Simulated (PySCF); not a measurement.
These compounds are isomers of formula C₈H₁₂NP.

A. SMILES CCc1pcnc(C)c1C
B. `InChI=1S/C8H12NP/c1-2-8-5-9(6-10-8)7-3-4-7/h5-7H,2-4H2,1H3`
C. SMILES C1C(n2c(C)cpc2C)C1
D. SMILES C=P1(n2cccc2)CCC1

Spectrum 1. 13C{1H} NMR (computed): δ 193.4 (C), 189.8 (CH), 161.6 (C), 134.7 (C), 36.4 (CH2), 29.8 (CH3), 21.1 (CH3), 17.6 (CH3).

Spectrum 2. 13C{1H} NMR (computed): δ 127.3 (CH), 118.2 (CH), 47.2 (CH2), 29.2 (CH2), 13.4 (CH2).

Spectrum 3. 13C{1H} NMR (computed): δ 161.1 (C), 160.8 (CH), 132.4 (CH), 33.6 (CH), 28.5 (CH2), 25.3 (CH3), 9.5 (CH2).

Spectrum 4. 13C{1H} NMR (computed): δ 175.2 (C), 142.6 (C), 131.6 (CH), 30.4 (CH), 20.9 (CH3), 19.5 (CH3), 11.1 (CH2).

PySCF 2.14 calculation with NMR shieldings at PBE0/pcSseg-1/GIAO and GFN2-xTB structure; no solvent model, single conformer, non-relativistic, one averaged value for each set of equivalent atoms.

δ = σ(ref) − σ, references computed at the same level: 13C vs TMS. Splittings of carbon signals by F and P are missing where no couplings were computed. Shifts are as computed. Against solution values, carbons near 30 ppm lie about +3 ppm off and those near 130 ppm about +5 ppm. Of 1211 compounds with measured shifts, 218 miss one by over three times the rms of a fit or turn the order of signals round; such compounds aren't used in these exercises.

Q: Match each spectrum to its structure.

A: 1–A, 2–D, 3–B, 4–C.

- Spectrum 1 (A): 8 13C signals; δC 189.8 is an aromatic CH next to a ring nitrogen; δC 36.4 is an sp3 CH2 on an aromatic ring.
- Spectrum 2 (D): 5 13C signals; δC 13.4 is an sp3 CH2 in a ring; δC 127.3 is an aromatic CH next to a ring nitrogen.
- Spectrum 3 (B): 7 13C signals; δC 160.8 is an aromatic CH next to a ring nitrogen; δC 33.6 is a three-membered-ring carbon.
- Spectrum 4 (C): 7 13C signals; δC 131.6 is an aromatic CH; δC 30.4 is a three-membered-ring carbon.

Timing: 4 timed runs behind this (PBE0/pcSseg-1 NMR shielding; inputs of 22 atoms) took 61 s to 2.4 min of wall time each, on one thread of Arm Neoverse V2 (where recorded). Some hosts were shared with other jobs.
